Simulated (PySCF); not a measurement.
In(H)2(Cl)(OH2) (ClH4InO), SMILES O.[Cl][InH2] (of its parts, which are bonded in the computed structure), neutral, multiplicity 1.

Geometry: PBE-D3(BJ)/def2-SVP. The def2 effective core potentials stand for the cores of In; spin–orbit coupling is left out.

Method: TDDFT-B3LYP/def2-SVPD (PySCF 2.14.0).

Vertical excitations. Gas-phase values at a fixed geometry.

| state | energy (eV) | λ (nm) | f | main pairs |
|---|---|---|---|---|
| S1 | 5.57 | 223 | 0.003 | HOMO→LUMO 99 % |
| S2 | 6.14 | 202 | 0.030 | HOMO→LUMO+1 76 %, HOMO−1→LUMO 13 % |
| S3 | 6.15 | 202 | 0.010 | HOMO−1→LUMO 76 %, HOMO→LUMO+1 13 % |
| S4 | 6.49 | 191 | 0.013 | HOMO−2→LUMO 68 %, HOMO−1→LUMO+1 29 % |
| S5 | 6.54 | 190 | 0.018 | HOMO−3→LUMO 47 %, HOMO−1→LUMO+1 36 % |
| S6 | 6.56 | 189 | 0.044 | HOMO−3→LUMO 41 %, HOMO−1→LUMO+1 29 %, HOMO−2→LUMO 21 % |
| S7 | 6.71 | 185 | 0.019 | HOMO→LUMO+2 86 % |
| S8 | 7.05 | 176 | 0.000 | HOMO→LUMO+3 85 % |
| S9 | 7.15 | 173 | 0.028 | HOMO−1→LUMO+2 99 % |
| S10 | 7.36 | 168 | 0.235 | HOMO−2→LUMO+1 73 % |
| T1 | 5.30 | 234 | 0 | HOMO→LUMO 66 %, HOMO→LUMO+1 25 % |
| T2 | 5.59 | 222 | 0 | HOMO→LUMO+1 51 %, HOMO→LUMO 29 % |
| T3 | 5.86 | 212 | 0 | HOMO−1→LUMO 87 % |
| T4 | 6.11 | 203 | 0 | HOMO−2→LUMO 23 %, HOMO−3→LUMO+1 16 %, HOMO−3→LUMO 16 %, HOMO→LUMO+1 11 % |
Triplets are in the Tamm–Dancoff approximation, which puts them higher than full response would, so one can lie above its singlet here.
